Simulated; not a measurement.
U61+, configuration [Ar] 3d10 4s2 4p1.

Method: scalar-relativistic Kohn-Sham, PBE, spin-polarised, spherical densities, finite nucleus; open shells are filled with parallel spins first (spin-orbit coupling, left out, can overturn this in heavy ions); Fermi nuclear charge, rms radius 5.8571 fm; computed with a radial shooting solver on a logarithmic mesh with Libxc functionals.

Energy parts (hartree):
part                       energy
total                 -24804.8719
kinetic                29629.5408
electron-nucleus      -58078.9414
Hartree                 3970.0606
exchange-correlation    -325.5320

Orbitals (lengths in bohr, moments of r in powers of bohr; r(max) is where P^2 peaks):
[
 {"orbital": "1s up", "occ.": "1", "eigenvalue (hartree)": "-4397.469", "r(max)": "0.008131"},
 {"orbital": "1s down", "occ.": "1", "eigenvalue (hartree)": "-4397.412", "r(max)": "0.008131"},
 {"orbital": "2s up", "occ.": "1", "eigenvalue (hartree)": "-931.8383", "r(max)": "0.04827"},
 {"orbital": "2s down", "occ.": "1", "eigenvalue (hartree)": "-931.8076", "r(max)": "0.04827"},
 {"orbital": "2p up", "occ.": "3", "eigenvalue (hartree)": "-797.7968", "r(max)": "0.04121"},
 {"orbital": "2p down", "occ.": "3", "eigenvalue (hartree)": "-797.7502", "r(max)": "0.04121"},
 {"orbital": "3s up", "occ.": "1", "eigenvalue (hartree)": "-329.5081", "r(max)": "0.1355"},
 {"orbital": "3s down", "occ.": "1", "eigenvalue (hartree)": "-329.4533", "r(max)": "0.1355"},
 {"orbital": "3p up", "occ.": "3", "eigenvalue (hartree)": "-291.8206", "r(max)": "0.1377"},
 {"orbital": "3p down", "occ.": "3", "eigenvalue (hartree)": "-291.7579", "r(max)": "0.1377"},
 {"orbital": "3d up", "occ.": "5", "eigenvalue (hartree)": "-260.5258", "r(max)": "0.1120"},
 {"orbital": "3d down", "occ.": "5", "eigenvalue (hartree)": "-260.4696", "r(max)": "0.1120"},
 {"orbital": "4s up", "occ.": "1", "eigenvalue (hartree)": "-162.6597", "r(max)": "0.2843"},
 {"orbital": "4s down", "occ.": "1", "eigenvalue (hartree)": "-162.3652", "r(max)": "0.2842"},
 {"orbital": "4p up", "occ.": "1", "eigenvalue (hartree)": "-148.4196", "r(max)": "0.2971"},
 {"orbital": "4p down", "occ.": "0", "eigenvalue (hartree)": "-148.1239", "r(max)": "0.2970"}
]

The highest occupied level is 4p up at -4038.7 eV. The density falls to 0.001 e/bohr^3 at r = 0.73 bohr.

Cost: the calculation behind this took 0.18 s (wall time) on one thread (processor not recorded).
